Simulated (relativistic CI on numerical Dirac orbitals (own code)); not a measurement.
Level scheme of Fm58+

Calculated at this level of theory: Dirac-Coulomb-Breit CI, orbitals from a KLI potential per configuration, a model potential for QED, unscaled Slater integrals (own radial code, finite nucleus).

Configuration list (outside the closed core [Ar] 3d10): 4s²4p⁶4d⁶, 4s²4p⁶4d⁵4f, 4s²4p⁵4d⁷, 4s²4p⁵4d⁶4f, 4s4p⁶4d⁷, 4s4p⁶4d⁶4f, 4s²4p⁶4d⁵5s, 4s²4p⁶4d⁴4f5s, 4s²4p⁶4d⁵5d, 4s²4p⁶4d⁵6s, 4s4p⁶4d⁶5s, 4p⁶4d⁸, 4p⁵4d⁹, 4p⁵4d⁸4f, 4s²4p⁶4d⁴5s², 4s²4p⁶4d³4f5s², 4s²4p⁵4d⁴4f5s², 4s4p⁶4d⁴4f5s². Double excitations out of closed p, d and f shells are left out; levels of such configurations are missing from the list, as are those of other unlisted configurations, and high levels can miss mixing partners.

The lowest level is 4s²4p⁶4d⁶ ³F4, with 42 % of that term; Hund's rules for 4s²4p⁶4d⁶ give ⁵D with J = 4, of which the calculation keeps J, while another term leads.

```tsv
No.	Configuration	Term	J	E (cm⁻¹)	%	Next component (%)	Landé g	jj configuration (%)
1	4s²4p⁶4d⁶	³F	4	0	42	24 ⁵D	1.214	4d5/2^2 (99)
2	4s²4p⁶4d⁶	³P	2	41907	36	23 ³D	1.229	4d5/2^2 (99)
3	4s²4p⁶4d⁶	³P	0	150777	59	31 ¹S		4d5/2^2 (98)
4	4s²4p⁶4d⁶	⁵D	3	664499	54	29 ³F	1.312	4d3/2^3 4d5/2^3 (99)
5	4s²4p⁶4d⁶	⁵D	4	666487	46	23 ³H	1.187	4d3/2^3 4d5/2^3 (99)
6	4s²4p⁶4d⁶	⁵D	1	692238	40	31 ³P	1.210	4d3/2^3 4d5/2^3 (99)
7	4s²4p⁶4d⁶	³G	5	708046	62	37 ³H	1.128	4d3/2^3 4d5/2^3 (99)
8	4s²4p⁶4d⁶	³H	6	708390	63	37 ¹I	1.096	4d3/2^3 4d5/2^3 (99)
9	4s²4p⁶4d⁶	³F	2	747208	46	26 ³P	1.003	4d3/2^3 4d5/2^3 (99)
10	4s²4p⁶4d⁶	³D	3	755935	33	24 ³G	1.066	4d3/2^3 4d5/2^3 (99)
11	4s²4p⁶4d⁶	³P	0	797175	55	39 ¹S		4d3/2^3 4d5/2^3 (97)
12	4s²4p⁶4d⁶	³P	1	829831	74	20 ³D	1.285	4d3/2^3 4d5/2^3 (99)
13	4s²4p⁶4d⁶	¹G	4	830853	49	24 ³F	1.050	4d3/2^3 4d5/2^3 (99)
14	4s²4p⁶4d⁶	³F	3	836965	58	36 ¹F	1.058	4d3/2^3 4d5/2^3 (99)
15	4s²4p⁶4d⁶	¹D	2	838514	28	25 ³P	1.121	4d3/2^3 4d5/2^3 (97)
16	4s²4p⁶4d⁶	⁵D	2	1358508	66	21 ³P	1.419	4d3/2^2 4d5/2^4 (99)
17	4s²4p⁶4d⁶	⁵D	0	1373775	66	31 ¹S		4d3/2^2 4d5/2^4 (99)
18	4s²4p⁶4d⁶	³H	4	1387806	41	33 ³F	1.106	4d3/2^2 4d5/2^4 (99)
19	4s²4p⁶4d⁶	⁵D	3	1400763	37	18 ³G	1.201	4d3/2^2 4d5/2^4 (98)
20	4s²4p⁶4d⁶	³H	5	1410125	62	37 ³G	1.086	4d3/2^2 4d5/2^4 (99)
21	4s²4p⁶4d⁶	¹I	6	1427199	63	37 ³H	1.052	4d3/2^2 4d5/2^4 (99)
22	4s²4p⁶4d⁶	³F	3	1447177	43	35 ³G	0.991	4d3/2^2 4d5/2^4 (99)
23	4s²4p⁶4d⁶	³D	1	1451767	51	37 ³P	0.977	4d3/2^2 4d5/2^4 (98)
24	4s²4p⁶4d⁶	¹G	4	1465945	48	39 ³G	1.037	4d3/2^2 4d5/2^4 (99)
25	4s²4p⁶4d⁶	³F	2	1473664	35	30 ³P	1.048	4d3/2^2 4d5/2^4 (99)
26	4s²4p⁶4d⁶	³F	2	1539185	62	23 ³P	0.913	4d3/2^2 4d5/2^4 (99)
27	4s²4p⁶4d⁶	³F	4	1559498	62	33 ¹G	1.157	4d3/2^2 4d5/2^4 (99)
28	4s²4p⁶4d⁶	¹D	2	1645568	72	12 ³P	1.029	4d3/2^2 4d5/2^4 (99)
29	4s²4p⁶4d⁶	¹S	0	1743780	77	21 ³P		4d3/2^2 4d5/2^4 (98)
30	4s²4p⁶4d⁶	³P	1	2091901	57	43 ⁵D	1.492	4d3/2 4d5/2^5 (99)
```

Energies count from the lowest computed level. Filled j subshells are mostly left out of the jj labels.

The mean weight of the leading LS term, summed over parents, in these 30 levels is 53 %, and that of the leading jj configuration (from the same eigenvectors) 99 %, so jj coupling describes them better and the LS labels are nominal.

At this charge energies of transitions that change n are usually good to better than 1 %, and those within a shell (Δn = 0) to a few per cent.

LS names give the leading component of a level, which can be under half, so a name can repeat, a term be missing and a line seem to break the LS rules.

Cost: the run behind this took 11 s of wall time on one thread of Arm Neoverse V2. The host was shared with other jobs.
